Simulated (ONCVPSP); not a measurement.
# S (Z = 16): ONCV pseudisation with PW91, scalar-relativistic reference atom.

S (Z = 16), optimised norm-conserving Vanderbilt (ONCV), made with ONCVPSP 4.0.1 (PW91, scalar-relativistic). Core [Ne], reference 3s2 3p3 (charge +1). Waves: 3s: rc 1.00 bohr, ncon 4, nbas 8, qcut 8.1 1/bohr, 1 projector; 3p: rc 1.35 bohr, ncon 5, nbas 10, qcut 6.2 1/bohr, 2 projectors, debl 2.6 Ha; d scattering state at 0.31 Ha: rc 1.35 bohr, ncon 4, nbas 7, qcut 8.4 1/bohr, 2 projectors, debl 2.6 Ha. Local part: polynomial inside 0.95 bohr (lpopt 1, dvloc0 6 Ha). Core correction: Teter function fitted to the true core (icmod 2), fcfact 0.7.

All-electron outer shells of the reference configuration (PW91, scalar-relativistic, ld1.x):

```tsv
shell	level (eV)	outermost node (bohr)	outermost maximum (bohr)
2s	-223.54	0.13	0.39
2p	-168.48	–	0.33
3s	-27.69	0.60	1.39
3p	-16.85	0.58	1.55
```

(1) Does this generation succeed?

Answers

(1) No. ONCVPSP 4.0.1 stopped with "optimize: ERROR ps0norm > uunorm, code will stop": the continuity conditions at rc already need more norm inside rc than the all-electron wave has, so norm conservation cannot be met. It happened in the s channel.

Cost: the ONCVPSP run behind this lasted 0.18 s of wall time on one thread (processor not recorded).
